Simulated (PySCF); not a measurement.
CH2N (SMILES C#[NH+]), charge +1, singlet, at a GFN2-xTB geometry.

The PySCF input:
```python
from pyscf import gto, scf

mol = gto.Mole()
mol.atom = '''
    C    -0.000000   -0.000000   -0.600338
    N     0.000000    0.000000    0.532667
    H    -0.000000   -0.000000   -1.674882
    H     0.000000    0.000000    1.548240
'''
mol.basis = 'def2-svp'
mol.charge = 1
mol.spin = 0
mol.verbose = 4
mol.build()

mf = scf.RHF(mol)
mf = mf.density_fit(auxbasis='def2-universal-jkfit')
mf.kernel()
```

Question: What does this run give for the Mulliken (on the basis functions themselves) charges in atom order, HOMO-LUMO gap, nuclear repulsion energy?

Answer: 
```
Quantity                                                                                         Value
------------------------------------------------------------------  ----------------------------------
Mulliken (on the basis functions themselves) charges in atom order  C1 0.40, N2 0.03, H3 0.26, H4 0.31
HOMO-LUMO gap                                                                                 19.69 eV
nuclear repulsion energy                                                                    29.5385 Eh
```
